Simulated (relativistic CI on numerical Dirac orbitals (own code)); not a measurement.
## Th³⁺: resonant inelastic scattering at the M4,5 edge

Computed with this model: Dirac-Coulomb-Breit CI, KLI orbitals optimised for each configuration, a model potential for QED, valence Slater integrals scaled by 0.9, Kramers-Heisenberg scattering through one core-hole configuration in a parametric crystal field; configurations [Rn] 5f → [Ar] 3d9 4s2 4p6 4d10 4f14 5s2 5p6 5d10 5f2 6s2 6p6; 80 K; core-hole width 3 eV; summed over polarisations. Incident energies are the highest absorption maxima for each field (at most a few, so the weaker spin-orbit partner edge can be absent), on the computed scale of the free ion. Intensities are in per cent of the strongest line above 0.02 eV; levels within 1 cm⁻¹ are merged; final levels count from the ground level, the first row holds all elastic scattering, lines under 0.4 are left out and each table stops after 24 rows. The scale of the Slater integrals is a model choice and moves the terms in proportion.

Field parameters in Wybourne normalisation. The field is a parameter set, without covalency.

S is read from ⟨S²⟩ = S(S + 1).

C2v, B20 = -930, B22 = -700, B40 = 1440, B42 = 310, B44 = 960, B60 = 1510, B62 = 750, B64 = -690, B66 = -860 cm⁻¹:

| Final level (eV) | Degeneracy | S | 3333.9 eV | 3490.8 eV |
| --- | --- | --- | --- | --- |
| 0.000 | 2 | 0.50 | 3532.7 | 1064.9 |
| 0.024 | 2 | 0.50 | 93.9 | 100.0 |
| 0.099 | 2 | 0.50 | 59.5 | 51.9 |
| 0.471 | 2 | 0.50 | 8.3 | 4.0 |
| 0.486 | 2 | 0.50 | 10.2 | 4.5 |
| 0.541 | 2 | 0.50 | 7.3 | 1.8 |
| 0.603 | 2 | 0.50 | 5.0 | 0.8 |

D3h, B20 = 1640, B40 = -50, B60 = -260, B66 = -740 cm⁻¹:

| Final level (eV) | Degeneracy | S | 3333.9 eV | 3490.9 eV |
| --- | --- | --- | --- | --- |
| 0.000 | 2 | 0.50 | 4514.6 | 1416.3 |
| 0.073 | 2 | 0.50 | 99.3 | 100.0 |
| 0.107 | 2 | 0.50 | 49.3 | 31.7 |
| 0.469 | 2 | 0.50 | 15.8 | 9.4 |
| 0.530 | 2 | 0.50 | 11.4 | 2.9 |
| 0.571 | 2 | 0.50 | 6.9 | 0.8 |
| 0.583 | 2 | 0.50 | 2.7 | 0.4 |

D4h, B20 = 1980, B40 = 420, B44 = 510, B60 = -1410, B64 = 2330 cm⁻¹:

```tsv
Final level (eV)	Degeneracy	Irrep	S	3333.9 eV	3490.9 eV
0.000	2	Γ7	0.50	4242.8	1320.3
0.064	2	Γ7	0.50	96.5	100.0
0.132	2	Γ6	0.50	49.9	33.5
0.472	2	Γ6	0.50	16.2	8.0
0.525	2	Γ7	0.50	12.1	4.7
0.610	2	Γ6	0.50	5.2	1.0
0.618	2	Γ7	0.50	4.6	1.4
```

For the first field the strongest loss at the lowest incident energy is the level at 0.02 eV (S = 0.50, against 0.50 in the thermal ground state).
